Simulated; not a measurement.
The curium ion Cm+, 95 electrons, occupied as [Hg] 5f7 6p5 7s2 7p1 (not the ground configuration). Method: Dirac Kohn-Sham, BLYP, spin-unpolarised, spherical densities, point nucleus; open shells are shared between the two j in proportion to 2j + 1; computed with a radial shooting solver on a logarithmic mesh with Libxc functionals.

Radial electron density D(r) = 4 pi r^2 rho(r):

r (bohr),D(r) (e/bohr)
0.002251,73.79
0.002663,86.57
0.003125,99.46
0.003667,112.6
0.004338,125.8
0.005091,136.9
0.005974,145.8
0.007011,151.3
0.008294,152.8
0.009733,150.3
0.01142,144.8
0.0134,138.3
0.01586,133.5
0.01861,134.0
0.02183,141.6
0.02562,155.6
0.03031,172.9
0.03557,185.2
0.04174,187.2
0.04938,176.7
0.05794,161.4
0.068,152.4
0.0798,158.0
0.09439,174.8
0.1108,184.2
0.13,172.6
0.1525,143.9
0.1805,119.5
0.2118,119.1
0.2485,132.1
0.294,132.4
0.345,108.4
0.4048,75.28
0.4751,53.22
0.562,45.91
0.6595,43.36
0.7739,37.15
0.9082,28.39
1.074,20.49
1.261,15.11
1.48,10.78
1.736,7.022
2.054,4.069
2.41,2.444
2.828,1.671
3.346,1.240
3.926,0.8839
4.608,0.5429
5.407,0.2772
6.396,0.1100
7.506,0.03610
8.809,0.009137
10.34,0.001703
12.23,0.0001963

D(r) has 4 maxima, at r = 0.00810, 0.0395, 0.111, 0.271 bohr, and minima at 0.0170, 0.0696, 0.195 bohr, inside which lie 2.10, 10.85, 30.23 electrons.

Run time: the calculation behind this took 0.29 s of wall time on one thread (processor not recorded).
